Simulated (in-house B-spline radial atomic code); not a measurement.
A calculation on Mn VIII (Mn7+): its settings, and results tabulated from the run. Computed with a B-spline radial code for spherical atoms: scalar-relativistic (X2C) B3LYP, spin-polarised, spherical fractional occupations, Fermi nucleus of rms radius 3.7057 fm.

Command:
```bash
python run_scf.py task.json out
```
Settings (nuclear radius in fm, mass in u):
```
Z                25
configuration    [Ne] 3s2 3p6
hamiltonian      x2c
method           b3lyp
spin_polarised   True
nucleus          fermi
rms_radius       3.7057
atomic_mass      54.93804
speed_of_light   137.035999084
```

Output (hartree, bohr):
```
 radial grid: 65 intervals, B-splines of order 8, outer radius 8.961 bohr

 iter        energy (Eh)    residual
    1       -1137.804151    6.00e-01
    2       -1143.452055    1.84e-01
    3       -1143.918959    6.24e-02
    4       -1143.980154    2.31e-02
    5       -1143.988148    6.91e-03
    6       -1143.988945    1.91e-04
    7       -1143.988945    4.70e-06
    8       -1143.988945    2.36e-08

 total energy                     -1143.98895
 kinetic                            1158.8002
 electron-nucleus                  -2636.9272
 Hartree                             382.2324
 exact exchange                       -9.4502
 exchange-correlation                -38.6442

 orbital      occ     eigenvalue          <r>       <r^2>       <1/r>       r_max
 1s up      1.000      -242.6797    0.0606129  0.00495395     25.2365     0.03954
 1s down    1.000      -242.6797    0.0606129  0.00495395     25.2365     0.03954
 2s up      1.000       -33.2040     0.278595   0.0916668     5.36205      0.2324
 2s down    1.000       -33.2040     0.278595   0.0916668     5.36205      0.2324
 2p up      3.000       -28.9343     0.246548   0.0746754     5.21071      0.1883
 2p down    3.000       -28.9343     0.246548   0.0746754     5.21071      0.1883
 3s up      1.000        -8.0901     0.793451    0.719059      1.7968      0.7113
 3s down    1.000        -8.0901     0.793451    0.719059      1.7968      0.7113
 3p up      3.000        -6.8289     0.812401    0.764448     1.68683      0.7151
 3p down    3.000        -6.8289     0.812401    0.764448     1.68683      0.7151
```

Radii and densities under X2C are those of the two-component orbitals, without the picture-change correction, which makes inner s shells of heavy atoms about 5 % too small.

Cost: a run of the calculation behind this needed 0.1 s of wall time on one thread (processor not recorded).
